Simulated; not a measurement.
Basis-set extrapolation for C2H9BSSi (`CBC[SiH2]S`) (PBE0-D4/def2-TZVP geometry, frozen core). Multiplicity 1, RHF reference.

|  | def2-TZVPP | def2-QZVPP |
| --- | --- | --- |
| HF | -792.226323 | -792.251506 |
| MP2 correlation | -0.759444 | -0.813041 |
| CCSD(T) correlation | -0.862950 | not run |

Energies in hartree. Use E(X) = E(∞) + A·exp(−7.88·√X) for Hartree–Fock and E(X) = E(∞) + B·X^(−2.97) for correlation, with X = 3 and 4, and add CCSD(T) minus MP2 of the smaller set to the MP2 limit.

Q: What is the CCSD(T) energy at the basis-set limit?

A: HF limit: -792.251506 + (-0.025183) × 0.13774 = -792.25497. MP2 limit: -0.813041 + (-0.053597) × 0.74074 = -0.85274. Higher-order term: -0.862950 − (-0.759444) = -0.10351. Total: -793.21122 hartree, 320.2 kJ/mol below CCSD(T)/def2-TZVPP.

Wall times of runs on this molecule (14 atoms): PBE0-D4/def2-TZVPP single point, 5.5 s; CCSD(T)/def2-TZVPP single point, 17 min. They ran on 4 threads of Arm Neoverse V2. The hosts were shared with other jobs. The program was a development build.
